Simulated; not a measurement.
Molecular dynamics of C$_{4}$H$_{13}$Al

Input:

```yaml
crystal:
  periodic: [false, false, false]
  atoms:
    - { symbol: Al, position_ang: [0.054907, -0.400636, 0.054759] }
    - { symbol: C, position_ang: [0.287082, -0.088265, 2.182823] }
    - { symbol: H, position_ang: [-0.166682, -0.64136, 3.018257] }
    - { symbol: H, position_ang: [1.372323, -0.157983, 2.334318] }
    - { symbol: C, position_ang: [-0.183443, 1.37134, 2.275308] }
    - { symbol: H, position_ang: [0.050866, 1.805332, 3.25628] }
    - { symbol: H, position_ang: [0.297502, 2.010021, 1.522569] }
    - { symbol: H, position_ang: [-1.265166, 1.456866, 2.128117] }
    - { symbol: C, position_ang: [1.831622, -0.290694, -0.763659] }
    - { symbol: H, position_ang: [1.817617, -0.58384, -1.819943] }
    - { symbol: H, position_ang: [2.229855, 0.731041, -0.720118] }
    - { symbol: H, position_ang: [2.548852, -0.941985, -0.250874] }
    - { symbol: C, position_ang: [-1.664576, 0.284024, -0.589541] }
    - { symbol: H, position_ang: [-2.485064, -0.003839, 0.078306] }
    - { symbol: H, position_ang: [-1.666609, 1.379078, -0.655345] }
    - { symbol: H, position_ang: [-1.908804, -0.09712, -1.587925] }
    - { symbol: H, position_ang: [-0.229647, -2.042263, 0.655835] }
    - { symbol: H, position_ang: [-0.077734, -1.343519, 1.425034] }
basis:
  gaussian: { orbitals: "6-31G*" }
hamiltonian:
  xc: pbe0
  dispersion: d4
md:
  timestep: 0.5
  n_steps: 200
  ensemble: nve
  temperature: 100.0
  initial_velocities: maxwell_boltzmann
  seed: 7911
```

Launched with:

```bash
$ dft run input.yaml --threads 2 --pin off --max-ram 3072MiB --backend cpu --events-out ev --progress --plain --runs-dir out
```

It starts at the highest image of a converged band. Of that band: Neighbouring images differ by up to 1.5 eV, so the band resolves the path poorly. A vibrational analysis at the climbing image gives one clearly imaginary mode, 1281i cm⁻¹: a first-order saddle point.

Output, in part (step lines, the closing report, with atoms numbered from 0):

```
md step     0: t =     0.00 fs  T =   100.0 K  F+E_penalty+E_count = -10946.76276119 eV  E_kin = 0.206816 eV  conserved = -10946.55594520 eV  (25 SCF iters)
md step     1: t =     0.50 fs  T =    96.2 K  F+E_penalty+E_count = -10946.75460709 eV  E_kin = 0.198863 eV  conserved = -10946.55574399 eV  (24 SCF iters)
md step     2: t =     1.00 fs  T =    85.8 K  F+E_penalty+E_count = -10946.73277699 eV  E_kin = 0.177448 eV  conserved = -10946.55532890 eV  (25 SCF iters)
md step     3: t =     1.50 fs  T =    71.9 K  F+E_penalty+E_count = -10946.70361764 eV  E_kin = 0.148780 eV  conserved = -10946.55483717 eV  (22 SCF iters)
md step     4: t =     2.00 fs  T =    58.2 K  F+E_penalty+E_count = -10946.67477838 eV  E_kin = 0.120374 eV  conserved = -10946.55440428 eV  (23 SCF iters)
md step     5: t =     2.50 fs  T =    47.8 K  F+E_penalty+E_count = -10946.65305386 eV  E_kin = 0.098920 eV  conserved = -10946.55413409 eV  (23 SCF iters)
md step     6: t =     3.00 fs  T =    42.9 K  F+E_penalty+E_count = -10946.64270994 eV  E_kin = 0.088628 eV  conserved = -10946.55408167 eV  (22 SCF iters)
md step     7: t =     3.50 fs  T =    43.7 K  F+E_penalty+E_count = -10946.64458431 eV  E_kin = 0.090337 eV  conserved = -10946.55424775 eV  (23 SCF iters)
[... lines left out ...]
Total energy: -10947.74596869 eV, -402.3222437005 hartree
Atom 0 at    -0.125540    -0.904625    -0.847643 Å, force    -0.595247    -0.893215    -0.182888 eV/Å
Atom 1 at     0.609424     0.402468     3.632971 Å, force    -0.955909    -2.478583     1.510935 eV/Å
Atom 2 at     0.673866     0.967388     4.552339 Å, force     0.191143     0.467824     0.411231 eV/Å
Atom 3 at     1.636103     0.134162     3.382045 Å, force     0.009636    -0.136699    -0.359369 eV/Å
Atom 4 at    -0.133792     1.212232     2.610363 Å, force     0.268004     1.130956    -0.972627 eV/Å
Atom 5 at     0.539644     2.021822     2.191749 Å, force    -0.604993    -0.710578     0.481952 eV/Å
Atom 6 at    -0.506116     0.679280     1.714341 Å, force     0.112512    -0.049216     0.552568 eV/Å
Atom 7 at    -0.976245     1.736933     3.089540 Å, force     0.025459    -0.208325    -0.286012 eV/Å
Atom 8 at     1.587679    -0.039427    -0.625713 Å, force     1.423782     0.380678    -0.193135 eV/Å
Atom 9 at     2.106288     0.086896    -1.614590 Å, force    -0.354303    -0.149255     0.541469 eV/Å
Atom 10 at     1.409255     0.994254    -0.270687 Å, force    -0.061669    -0.316661    -0.095799 eV/Å
Atom 11 at     2.362217    -0.454574     0.047322 Å, force    -0.330240    -0.085927    -0.225002 eV/Å
Atom 12 at    -1.478426     0.507684    -0.836490 Å, force    -0.646105    -0.297016    -0.969741 eV/Å
Atom 13 at    -2.091439     0.462780     0.059962 Å, force    -0.251878     0.084006     0.294827 eV/Å
Atom 14 at    -0.920156     1.445860    -0.828048 Å, force    -0.126818     0.226624     0.002423 eV/Å
Atom 15 at    -2.193971     0.518071    -1.701428 Å, force     0.547218    -0.004314     0.601804 eV/Å
Atom 16 at    -0.502258    -2.549353    -1.081103 Å, force     0.368934     1.048113     0.179421 eV/Å
Atom 17 at     0.066320    -0.593233     4.024977 Å, force     0.980474     1.991589    -1.292058 eV/Å
Dipole moment:     0.081900     0.164710     0.061443 e Å
```

The steps, from the saved trajectory:

| time (fs) | T (K) | potential energy less start (eV) | conserved less start (meV/atom) |
| --- | --- | --- | --- |
| 0 | 100 | 0.000 | 0.00 |
| 3 | 43 | 0.120 | 0.10 |
| 6 | 64 | 0.076 | 0.02 |
| 9 | 65 | 0.075 | 0.09 |
| 12 | 161 | -0.125 | 0.08 |
| 15 | 293 | -0.402 | -0.13 |
| 18 | 259 | -0.327 | 0.10 |
| 21 | 429 | -0.681 | -0.03 |
| 24 | 399 | -0.616 | 0.12 |
| 27 | 586 | -1.008 | -0.19 |
| 30 | 481 | -0.786 | 0.12 |
| 33 | 564 | -0.960 | -0.02 |
| 36 | 467 | -0.757 | 0.11 |
| 39 | 556 | -0.945 | -0.16 |
| 42 | 573 | -0.981 | -0.12 |
| 45 | 544 | -0.917 | 0.08 |
| 48 | 598 | -1.029 | 0.03 |
| 51 | 623 | -1.082 | 0.01 |
| 54 | 720 | -1.285 | -0.19 |
| 57 | 592 | -1.016 | 0.11 |
| 60 | 680 | -1.201 | -0.10 |
| 63 | 517 | -0.859 | 0.24 |
| 66 | 614 | -1.063 | -0.05 |
| 69 | 530 | -0.888 | 0.08 |
| 72 | 587 | -1.010 | -0.16 |
| 75 | 513 | -0.855 | -0.06 |
| 78 | 489 | -0.804 | 0.05 |
| 81 | 497 | -0.820 | 0.04 |
| 84 | 502 | -0.831 | 0.02 |
| 87 | 609 | -1.056 | -0.15 |
| 90 | 543 | -0.915 | 0.08 |
| 93 | 659 | -1.157 | -0.07 |
| 96 | 578 | -0.985 | 0.14 |
| 99 | 616 | -1.067 | -0.04 |

All steps were run. The conserved energy stayed within 0.26 meV per atom of its start (net change 0.025 meV per atom), so the integration is sound. The kinetic energy rose, since the run started high on the potential surface and went downhill. It ends in pieces (C2H6 + C2H7Al), so much of that is their flight and rotation, not heat. A run of 0.1 ps of so small a system gives no equilibrium averages. The orbitals stay closed-shell, which can raise the energy where a bond breaks towards radicals; this wasn't checked here.

Between its relaxed ends the band would form Al1–H17, C2–H18 and break Al1–C2, H17–H18. These pairs go: Al1–H17 1.77 → 1.70 Å, C2–H18 1.51 → 1.20 Å, Al1–C2 2.16 → 4.72 Å, H17–H18 1.05 → 5.50 Å. In the last frame they stand as after the step (other bonds may differ from the relaxed reactants and products). Also parted: Al1–H18 1.67 → 4.89 Å. It ends as C2H6 + C2H7Al. Pairs count as bonded within 1.25 times the sum of covalent radii (0.12 Å more for H–H).

Last frame:

```xyz
18
Properties=species:S:1:pos:R:3
Al -0.126 -0.905 -0.848
C 0.609 0.403 3.633
H 0.674 0.967 4.552
H 1.636 0.134 3.382
C -0.134 1.212 2.610
H 0.540 2.022 2.192
H -0.506 0.679 1.714
H -0.976 1.737 3.090
C 1.588 -0.039 -0.626
H 2.106 0.087 -1.615
H 1.409 0.994 -0.271
H 2.362 -0.455 0.047
C -1.478 0.508 -0.837
H -2.091 0.463 0.060
H -0.920 1.446 -0.828
H -2.194 0.518 -1.701
H -0.502 -2.549 -1.081
H 0.066 -0.593 4.025
```

Run time: 9.3 min on 2 threads of Arm Neoverse V2, with other jobs on the host, peak memory 0.26 GiB.
